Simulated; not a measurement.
All-electron atom: Pa57+ in [Ar] 3d10 4s2 4p4.

Calculated with a radial shooting solver on a logarithmic mesh with Libxc functionals: scalar-relativistic Kohn-Sham, PBEsol, spin-polarised, spherical densities, finite nucleus; open shells are filled with parallel spins first (spin-orbit coupling, left out, can overturn this in heavy ions); Fermi nuclear charge, rms radius 5.6995 fm.

Energy parts (hartree):
| part | energy |
|---|---|
| total | -24582.2110 |
| kinetic | 29155.8398 |
| electron-nucleus | -57678.8782 |
| Hartree | 4266.0844 |
| exchange-correlation | -325.2570 |

Orbitals (lengths in bohr, moments of r in powers of bohr; r(max) is where P^2 peaks):
| orbital | occ. | eigenvalue (hartree) | <1/r> | r(max) | <r^4> | <r> |
|---|---|---|---|---|---|---|
| 1s up | 1 | -4267.991 | 120.2 | 0.008293 | 2.079e-07 | 0.01388 |
| 1s down | 1 | -4267.881 | 120.2 | 0.008293 | 2.079e-07 | 0.01388 |
| 2s up | 1 | -891.9482 | 28.37 | 0.04911 | 0.00002842 | 0.05821 |
| 2s down | 1 | -891.8853 | 28.37 | 0.04912 | 0.00002842 | 0.05821 |
| 2p up | 3 | -764.3493 | 23.85 | 0.04181 | 0.00002548 | 0.05403 |
| 2p down | 3 | -764.2583 | 23.85 | 0.04181 | 0.00002548 | 0.05403 |
| 3s up | 1 | -308.5236 | 10.64 | 0.1379 | 0.0009405 | 0.1481 |
| 3s down | 1 | -308.4323 | 10.64 | 0.1379 | 0.0009394 | 0.1481 |
| 3p up | 3 | -272.6262 | 9.373 | 0.1399 | 0.001082 | 0.1512 |
| 3p down | 3 | -272.5231 | 9.375 | 0.1399 | 0.001080 | 0.1511 |
| 3d up | 5 | -242.1226 | 8.708 | 0.1138 | 0.0008031 | 0.1367 |
| 3d down | 5 | -242.0269 | 8.709 | 0.1138 | 0.0008013 | 0.1367 |
| 4s up | 1 | -149.0270 | 5.187 | 0.2912 | 0.01313 | 0.2942 |
| 4s down | 1 | -148.5973 | 5.190 | 0.2910 | 0.01313 | 0.2942 |
| 4p up | 3 | -135.6032 | 4.706 | 0.3043 | 0.01584 | 0.3064 |
| 4p down | 1 | -135.1718 | 4.707 | 0.3042 | 0.01587 | 0.3065 |

The highest occupied level is 4p down at -3678.2 eV. Spin moment in Bohr magnetons: 2. For comparison, the ionisation energy in NIST's Atomic Spectra Database is 3637 eV (theoretical). In exact Kohn-Sham theory the highest level is minus the ionisation energy, but local and semilocal functionals leave it too shallow, through self-interaction and a potential that decays too fast; potentials with the right tail come closer.

The run behind this took 0.15 s of wall time on one thread (processor not recorded).
